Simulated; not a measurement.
`CC#C[O][GeH3]` + `[NH2][GeH3]` → `CC#[C][GeH2][NH2]` + `[OH][GeH3]`  (formal exchange of groups at a C–O bond)

Program: an electronic-structure code. Geometries: PBE0-D4/def2-TZVP. ΔE: electronic, gas phase. CCSD(T)/CBS is the MP2 limit (def2-TZVPP, def2-QZVPP) plus CCSD(T) − MP2 in def2-TZVPP, frozen cores. DFT in def2-TZVPP. For Ge outer-core shells are correlated without core-valence functions, which leaves a few kJ/mol of doubt a bond. Scalar relativity is left out up to krypton. Each species was taken in one conformer, which may not be the lowest.

CCSD(T)/CBS gives -1.23 eV.

(1) Another level gave -1.14 eV. Which?
A. CCSD(T)/def2-TZVPP
B. B2PLYP/def2-TZVPP
C. PBE-D4/def2-TZVPP
D. PBE0/def2-TZVPP

Largest T1 diagnostic among the species: 0.012.

## Answers

(1) B. B2PLYP -1.14, PBE0 -1.03, PBE-D4 -0.98, CCSD(T)/def2-TZVPP -1.23 eV.

In def2-TZVPP, CCSD(T) changes the Hartree–Fock value by −0.10 eV (the triples alone add −0.01 eV) and MP2 changes it by −0.17 eV. From PBE to PBE0 (25 % exact exchange), in def2-TZVPP and without D4, ΔE moves by −0.05 eV.

CCSD(T)/CBS has its own doubt, a few kJ/mol and more with outer-core shells, so smaller differences from it don't rank the levels.

Wall-clock times of runs on species here (6 to 12 atoms): PBE-D4/def2-TZVPP single point (4 runs), 0.4 to 2.6 s each; CCSD(T)/def2-TZVPP single point (4 runs), 2.5 s to 4.4 min each. They ran on 2 to 4 threads of Arm Neoverse V1 or Intel Xeon 6975P-C (where recorded). Some hosts were shared with other jobs. The program was a development build.
